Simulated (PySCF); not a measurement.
MgMe(CCH), C3H4Mg.
Structure used (PBE0-D3(BJ)/def2-SVP), in Å, numbered top down from 1:
```xyz
8
C3H4Mg angstrom
Mg    -0.002   -0.006    0.009
C     -0.001   -0.017    2.092
H     -0.840    0.567    2.508
H      0.926    0.413    2.507
H     -0.090   -1.039    2.499
C      0.000    0.012   -2.029
C      0.003    0.028   -3.255
H      0.004    0.043   -4.332
```

Level of theory: PBE0-D3(BJ)/def2-SVP geometry optimisation, gas phase in PySCF.

Task: Which atoms are bound to Mg1, and at what distances?

Result: 2 atoms: C6 2.039 Å, C2 2.083 Å. The nearest atom not counted as bound is H5, at 2.70 Å (others tie with it).

Task: What is the shape at Mg1?

Result: Linear: angle 179.8°. The Mg–C distances aren't all alike: 2.039 to 2.083 Å.

Task: What are the other bond lengths?

Result: C2–H3, C2–H4, C2–H5 1.104 Å; C6–C7 1.226 Å; C7–H8 1.077 Å.

Task: Give some angles away from the centre.

Result: Mg1–C6–C7 179.7°.

Task: What are the rotational constants (commonest isotopes, rigid rotor)?

Result: A = 159545, B = 2025, C = 2025 MHz: a prolate symmetric top.

Point group: C3v (tolerance 0.08 Å). Charge 0, singlet. Whether it is a minimum is left open (no frequencies).

Time: 18 s wall. Hardware: one thread, Arm Neoverse N1, no GPU, on a shared host. This is the geometry optimisation.
